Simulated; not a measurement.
# Nudged elastic band run: BH7SeSi

Input:

```yaml
crystal:
  periodic: [false, false, false]
  atoms:
    - { symbol: B, position_ang: [-0.093902, -1.00348, -0.322407] }
    - { symbol: Si, position_ang: [0.363473, 0.831348, -1.015315] }
    - { symbol: H, position_ang: [-1.138743, -1.472446, -0.705638] }
    - { symbol: H, position_ang: [0.81259, -1.800102, -0.279775] }
    - { symbol: H, position_ang: [0.57716, -0.049024, 2.290471] }
    - { symbol: Se, position_ang: [-0.536369, -0.859819, 1.791099] }
    - { symbol: H, position_ang: [1.554583, 1.417778, -0.330494] }
    - { symbol: H, position_ang: [-0.739236, 1.814125, -0.78976] }
    - { symbol: H, position_ang: [0.657093, 0.842425, -2.473729] }
    - { symbol: H, position_ang: [-1.456748, 0.279093, 1.83535] }
magnetization:
  spin_polarized: true
basis:
  gaussian: { orbitals: def2-SVP }
hamiltonian:
  xc: { name: BHLYP }
neb:
  order_check: false
  images: 7
  f_tol: 0.05
  max_iterations: 60
  final_atoms:
    - { symbol: B, position_ang: [-0.64307102, -1.94373579, 0.62070569] }
    - { symbol: Si, position_ang: [0.96049452, 1.80367227, -1.15827243] }
    - { symbol: H, position_ang: [-1.47821311, -1.52027209, -0.11621655] }
    - { symbol: H, position_ang: [0.37373063, -2.43346132, 0.2330169] }
    - { symbol: H, position_ang: [0.72934883, 0.82687348, -0.06944997] }
    - { symbol: Se, position_ang: [-0.86982425, -1.88091739, 2.5095104] }
    - { symbol: H, position_ang: [2.15033165, 2.62440686, -0.83801569] }
    - { symbol: H, position_ang: [-0.22470358, 2.68125794, -1.2907925] }
    - { symbol: H, position_ang: [1.18510019, 1.08050531, -2.43024748] }
    - { symbol: H, position_ang: [-2.18329286, -1.23843128, 2.53956363] }
  initial_path:
    images:
      - { positions_ang: [[-0.093902, -1.00348, -0.322407], [0.363473, 0.831348, -1.015315], [-1.138743, -1.472446, -0.705638], [0.81259, -1.800102, -0.279775], [0.57716, -0.049024, 2.290471], [-0.536369, -0.859819, 1.791099], [1.554583, 1.417778, -0.330494], [-0.739236, 1.814125, -0.78976], [0.657093, 0.842425, -2.473729], [-1.456748, 0.279093, 1.83535]] }
      - { positions_ang: [[-0.09937029, -1.00958985, -0.26255044], [0.3986629, 0.8765748, -0.98368989], [-1.14817814, -1.41967125, -0.65792382], [0.80813384, -1.78654672, -0.26797614], [0.44726588, -0.04064074, 1.87145778], [-0.50384748, -0.89865675, 1.91386417], [1.58430906, 1.48084408, -0.32488871], [-0.70833093, 1.84859611, -0.82526266], [0.69871236, 0.76912833, -2.41401557], [-1.47745621, 0.17985999, 1.95078728]] }
      - { positions_ang: [[-0.10483857, -1.01569971, -0.20269389], [0.43385279, 0.9218016, -0.95206477], [-1.15761327, -1.36689649, -0.61020964], [0.80367769, -1.77299144, -0.25617728], [0.31737177, -0.03225747, 1.45244456], [-0.47132597, -0.9374945, 2.03662934], [1.61403512, 1.54391017, -0.31928342], [-0.67742585, 1.88306722, -0.86076532], [0.74033171, 0.69583166, -2.35430215], [-1.49816441, 0.08062698, 2.06622456]] }
      - { positions_ang: [[-0.11030686, -1.02180956, -0.14283733], [0.46904269, 0.96702839, -0.92043966], [-1.16704841, -1.31412174, -0.56249547], [0.79922153, -1.75943616, -0.24437841], [0.18747765, -0.02387421, 1.03343135], [-0.43880445, -0.97633225, 2.15939451], [1.64376119, 1.60697625, -0.31367814], [-0.64652078, 1.91753832, -0.89626797], [0.78195107, 0.62253499, -2.29458872], [-1.51887262, -0.01860604, 2.18166185]] }
      - { positions_ang: [[-0.11577515, -1.02791942, -0.08298078], [0.50423259, 1.01225519, -0.88881455], [-1.17648354, -1.26134698, -0.51478129], [0.79476537, -1.74588089, -0.23257955], [0.05758353, -0.01549094, 0.61441813], [-0.40628294, -1.01517, 2.28215968], [1.67348725, 1.67004233, -0.30807285], [-0.6156157, 1.95200943, -0.93177063], [0.82357043, 0.54923832, -2.23487529], [-1.53958083, -0.11783905, 2.29709913]] }
      - { positions_ang: [[-0.24759912, -1.25687351, 0.09294084], [0.61829807, 1.21010946, -0.95617902], [-1.25191594, -1.32607826, -0.4151401], [0.68950668, -1.91777599, -0.11618044], [0.22552486, 0.19510017, 0.4434511], [-0.52216827, -1.23160685, 2.33899736], [1.79269835, 1.90863347, -0.44055856], [-0.51788767, 2.13432156, -1.0215261], [0.91395287, 0.68205507, -2.28371834], [-1.70050884, -0.39798711, 2.35771526]] }
      - { positions_ang: [[-0.37942308, -1.4858276, 0.26886246], [0.73236355, 1.40796373, -1.02354349], [-1.32734833, -1.39080953, -0.31549892], [0.584248, -2.0896711, 0.00021868], [0.39346618, 0.40569127, 0.27248408], [-0.6380536, -1.4480437, 2.39583504], [1.91190945, 2.1472246, -0.57304427], [-0.42015964, 2.31663369, -1.11128157], [1.00433531, 0.81487182, -2.33256139], [-1.86143684, -0.67813516, 2.41833138]] }
      - { positions_ang: [[-0.51124705, -1.7147817, 0.44478407], [0.84642904, 1.605818, -1.09090796], [-1.40278072, -1.45554081, -0.21585773], [0.47898931, -2.26156621, 0.11661779], [0.56140751, 0.61628238, 0.10151706], [-0.75393892, -1.66448054, 2.45267272], [2.03112055, 2.38581573, -0.70552998], [-0.32243161, 2.49894582, -1.20103704], [1.09471775, 0.94768856, -2.38140444], [-2.02236485, -0.95828322, 2.47894751]] }
      - { positions_ang: [[-0.64307102, -1.94373579, 0.62070569], [0.96049452, 1.80367227, -1.15827243], [-1.47821311, -1.52027209, -0.11621655], [0.37373063, -2.43346132, 0.2330169], [0.72934883, 0.82687348, -0.06944997], [-0.86982425, -1.88091739, 2.5095104], [2.15033165, 2.62440686, -0.83801569], [-0.22470358, 2.68125794, -1.2907925], [1.18510019, 1.08050531, -2.43024748], [-2.18329286, -1.23843128, 2.53956363]] }
```

Command:

```bash
$ dft run input.yaml --threads 4 --pin off --max-ram 5120MiB --backend cpu --events-out ev --progress --plain --runs-dir out
```

Output, in part (warnings, iteration lines, the closing report on the highest movable image, with atoms numbered from 0):

```
NEB end point (image 0): max|allowed force component| = 3.970e-3 eV/Å (the criterion of neb.relax_end_points is 1.000e-2)
NEB end point (image 8): max|allowed force component| = 1.344e-2 eV/Å (the criterion of neb.relax_end_points is 1.000e-2)
NEB iter   1: max|band force component| = 4.569e0 eV/Å  barrier→ = 1.0286 eV  barrier← = 1.6387 eV  Δτ_max = 0.2000 Å  (243 SCF iters)
NEB iter   2: max|band force component| = 1.348e0 eV/Å  barrier→ = 0.7718 eV  barrier← = 1.3820 eV  Δτ_max = 0.1989 Å  (212 SCF iters)
NEB iter   3: max|band force component| = 2.602e0 eV/Å  barrier→ = 0.8629 eV  barrier← = 1.4731 eV  Δτ_max = 0.0997 Å  (212 SCF iters)
NEB iter   4: max|band force component| = 5.360e-1 eV/Å  barrier→ = 0.7938 eV  barrier← = 1.4040 eV  Δτ_max = 0.1325 Å  (216 SCF iters)
NEB iter   5: max|band force component| = 4.270e-1 eV/Å  barrier→ = 0.7489 eV  barrier← = 1.3590 eV  CI = image 3  Δτ_max = 0.0911 Å  (203 SCF iters)
NEB iter   6: max|band force component| = 2.366e-1 eV/Å  barrier→ = 0.7437 eV  barrier← = 1.3539 eV  CI = image 3  Δτ_max = 0.1102 Å  (208 SCF iters)
NEB iter   7: max|band force component| = 1.056e-1 eV/Å  barrier→ = 0.7405 eV  barrier← = 1.3506 eV  CI = image 3  Δτ_max = 0.0818 Å  (214 SCF iters)
NEB iter   8: max|band force component| = 6.165e-2 eV/Å  barrier→ = 0.7402 eV  barrier← = 1.3503 eV  CI = image 3  Δτ_max = 0.0737 Å  (195 SCF iters)
NEB iter   9: max|band force component| = 5.973e-2 eV/Å  barrier→ = 0.7390 eV  barrier← = 1.3491 eV  CI = image 3  Δτ_max = 0.0630 Å  (219 SCF iters)
NEB iter  10: max|band force component| = 6.272e-2 eV/Å  barrier→ = 0.7380 eV  barrier← = 1.3482 eV  CI = image 3  Δτ_max = 0.0315 Å  (216 SCF iters)
NEB iter  11: max|band force component| = 1.547e-1 eV/Å  barrier→ = 0.7379 eV  barrier← = 1.3480 eV  CI = image 3  Δτ_max = 0.0157 Å  (206 SCF iters)
NEB iter  12: max|band force component| = 2.713e-2 eV/Å  barrier→ = 0.7377 eV  barrier← = 1.3479 eV  CI = image 3  Δτ_max = 0.0000 Å  (373 SCF iters)
Total energy: -74004.02032311 eV, -2719.5975851477 hartree
Atom 0 at    -0.055359    -0.897818    -0.115533 Å, force    -0.011260    -0.020274    -0.008761 eV/Å
Atom 1 at     0.485940     0.910094    -0.948660 Å, force     0.004296     0.012076     0.000292 eV/Å
Atom 2 at    -1.137914    -1.225263    -0.502096 Å, force    -0.004449     0.002441     0.002314 eV/Å
Atom 3 at     0.866234    -1.662355    -0.139423 Å, force     0.009378     0.004327     0.006012 eV/Å
Atom 4 at     0.049720     0.035394     0.951953 Å, force     0.003819     0.004023    -0.010085 eV/Å
Atom 5 at    -0.371014    -0.899179     2.195546 Å, force    -0.001402    -0.002295     0.009848 eV/Å
Atom 6 at     1.749800     1.475849    -0.412693 Å, force    -0.000982    -0.001590    -0.001235 eV/Å
Atom 7 at    -0.563784     1.953158    -0.821970 Å, force     0.002065     0.000515    -0.000610 eV/Å
Atom 8 at     0.675567     0.598254    -2.388185 Å, force    -0.000854     0.001225     0.001968 eV/Å
Atom 9 at    -1.699290    -0.288236     2.180863 Å, force    -0.000611    -0.000447     0.000257 eV/Å
Dipole moment:    -0.172189     0.072931     0.284866 e Å
```

It converged. A vibrational analysis at the climbing image gives one clearly imaginary mode, 335i cm⁻¹: a first-order saddle point. The orbitals stay closed-shell, which can raise the energy where a bond breaks towards radicals; this wasn't checked here.

Final band (atoms are numbered from 1 in the order of the input):

```
image  path coordinate (Å)  energy (kcal/mol)  B1–Si2 (Å)  H5–Se6 (Å)  Si2–H5 (Å)
    0                 0.00                0.0        2.01        1.47        3.43
    1                 0.75                0.7        2.02        1.46        3.18
    2                 1.50               11.5        2.03        1.45        2.58
    3                 2.25               17.0        2.06        1.61        2.14
    4                 3.09               -1.2        2.46        2.36        1.56
    5                 3.92               -8.9        3.05        2.81        1.48
    6                 4.76              -13.1        3.55        3.28        1.48
    7                 5.60              -14.0        4.04        3.80        1.48
    8                 6.44              -14.1        4.45        4.07        1.48
```

Run time: 5 min on 4 threads of Arm Neoverse N1, with other jobs on the host, peak memory 0.32 GiB.
